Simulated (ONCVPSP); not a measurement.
# bromine (Br): ONCV pseudisation with PBE, scalar-relativistic reference atom.

bromine, optimised norm-conserving Vanderbilt (ONCV), made with ONCVPSP 4.0.1 (PBE, scalar-relativistic). Core [Ar] 3d10, reference 4s2 4p5. Waves: 4s: rc 1.40 bohr, ncon 4, nbas 8, qcut 5.9 1/bohr, local; 4p: rc 1.75 bohr, ncon 4, nbas 8, qcut 4.7 1/bohr, 2 projectors, debl 0.8 Ha. Local part: the s channel. Core correction: Teter function, fcfact 3.5, rcfact 1.8.

(1) Is a potential produced?

## Answers

(1) No. ONCVPSP 4.0.1 stopped with "ERROR pspot: first pseudo wave function has node, program will stop": the optimised pseudo-wave of the first projector has a node, so the radial equation cannot be inverted for a potential. It happened in the s channel.

Run time: the ONCVPSP run behind this lasted 0.14 s of wall time on one thread (processor not recorded).
